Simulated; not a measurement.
Reactions of `N=COCF`.

Calculated with an electronic-structure code (gas phase, PBE0-D4/def2-TZVP geometries, no zero-point term in ΔE). CCSD(T)/CBS adds triple-zeta CCSD(T) − MP2 to the extrapolated MP2 energy (def2 sets, frozen cores). This one scheme is used for every species, atoms too. Double bonds are as drawn, so ΔE can hold a change between cis and trans. DFT in def2-TZVPP. No spin–orbit coupling; open shells (•) take unrestricted orbitals. Spin–orbit coupling would lower the free atoms: a little for C, F, O. Each species was taken in one conformer, which may not be the lowest.

```json
{"reaction": "`N=COCF` → `C/N=C(/O)F`", "CCSD/CBS(def2) (kcal/mol)": "-12.8", "r2SCAN-D4 (kcal/mol)": "-14.7", "ωB97X-V (kcal/mol)": "-13.7", "PBE0-D4 (kcal/mol)": "-15.1", "CCSD(T)/CBS(def2) (kcal/mol)": "-12.7"}
{"reaction": "`N=COCF` + H₂ → `COC=N` + H–F", "CCSD/CBS(def2) (kcal/mol)": "-26.8", "r2SCAN-D4 (kcal/mol)": "-22.5", "ωB97X-V (kcal/mol)": "-23.2", "PBE0-D4 (kcal/mol)": "-24.5", "CCSD(T)/CBS(def2) (kcal/mol)": "-26.2"}
{"reaction": "`N=COCF` + `C#CO` → `C#COC=N` + `OCF`", "CCSD/CBS(def2) (kcal/mol)": "-3.4", "r2SCAN-D4 (kcal/mol)": "-3.3", "ωB97X-V (kcal/mol)": "-3.0", "PBE0-D4 (kcal/mol)": "-3.0", "CCSD(T)/CBS(def2) (kcal/mol)": "-3.8"}
{"reaction": "`N=COCF` → 2 C• + F• + 4 H• + N• + O•", "CCSD/CBS(def2) (kcal/mol)": "829.0", "r2SCAN-D4 (kcal/mol)": "849.7", "ωB97X-V (kcal/mol)": "850.7", "PBE0-D4 (kcal/mol)": "852.5", "CCSD(T)/CBS(def2) (kcal/mol)": "846.5"}
{"reaction": "`N=COCF` + `BO` → `BOCF` + `N=CO`", "CCSD/CBS(def2) (kcal/mol)": "-5.6", "r2SCAN-D4 (kcal/mol)": "-5.3", "ωB97X-V (kcal/mol)": "-5.7", "PBE0-D4 (kcal/mol)": "-5.7", "CCSD(T)/CBS(def2) (kcal/mol)": "-5.4"}
{"reaction": "`N=COCF` → `FC1NCO1`", "CCSD/CBS(def2) (kcal/mol)": "7.4", "r2SCAN-D4 (kcal/mol)": "8.9", "ωB97X-V (kcal/mol)": "5.2", "PBE0-D4 (kcal/mol)": "5.4", "CCSD(T)/CBS(def2) (kcal/mol)": "8.1"}
{"reaction": "`N=COCF` → `N/C(O)=C\\F`", "CCSD/CBS(def2) (kcal/mol)": "0.0", "r2SCAN-D4 (kcal/mol)": "0.2", "ωB97X-V (kcal/mol)": "1.2", "PBE0-D4 (kcal/mol)": "-1.2", "CCSD(T)/CBS(def2) (kcal/mol)": "0.2"}
{"reaction": "`N=COCF` → `N/C(F)=C\\O`", "CCSD/CBS(def2) (kcal/mol)": "-1.2", "r2SCAN-D4 (kcal/mol)": "-1.2", "ωB97X-V (kcal/mol)": "-0.4", "PBE0-D4 (kcal/mol)": "-2.9", "CCSD(T)/CBS(def2) (kcal/mol)": "-1.3"}
{"reaction": "`N=COCF` + `FBS` → `FBSCF` + `N=CO`", "CCSD/CBS(def2) (kcal/mol)": "-7.2", "r2SCAN-D4 (kcal/mol)": "-7.4", "ωB97X-V (kcal/mol)": "-6.8", "PBE0-D4 (kcal/mol)": "-7.8", "CCSD(T)/CBS(def2) (kcal/mol)": "-7.5"}
{"reaction": "`N=COCF` → `[CH]F` + `N=CO`", "CCSD/CBS(def2) (kcal/mol)": "76.5", "r2SCAN-D4 (kcal/mol)": "83.0", "ωB97X-V (kcal/mol)": "79.4", "PBE0-D4 (kcal/mol)": "83.0", "CCSD(T)/CBS(def2) (kcal/mol)": "77.2"}
```

Largest T1 diagnostic: 0.018, for `[CH]F`.

Wall times of runs on species here (2 to 9 atoms): PBE0-D4/def2-TZVPP single point (17 runs), 0.05 to 3.9 s each; r2SCAN-D4/def2-TZVPP single point (17 runs), 0.2 to 7.5 s each; wB97X-V/def2-TZVPP single point (17 runs), 0.15 to 11 s each; PBE0-D4/def2-TZVP relaxation (17 runs), 0.15 to 40 s each; CCSD(T)/def2-TZVPP single point (17 runs), 0.1 s to 2.9 min each; PBE0-D4/def2-TZVP vibrational analysis (17 runs), 0.15 s to 2.6 min each. They ran on 2 to 4 threads of Arm Neoverse V1 or Arm Neoverse V2 (where recorded). Some hosts were shared, so the times are rough. The program was a development build.
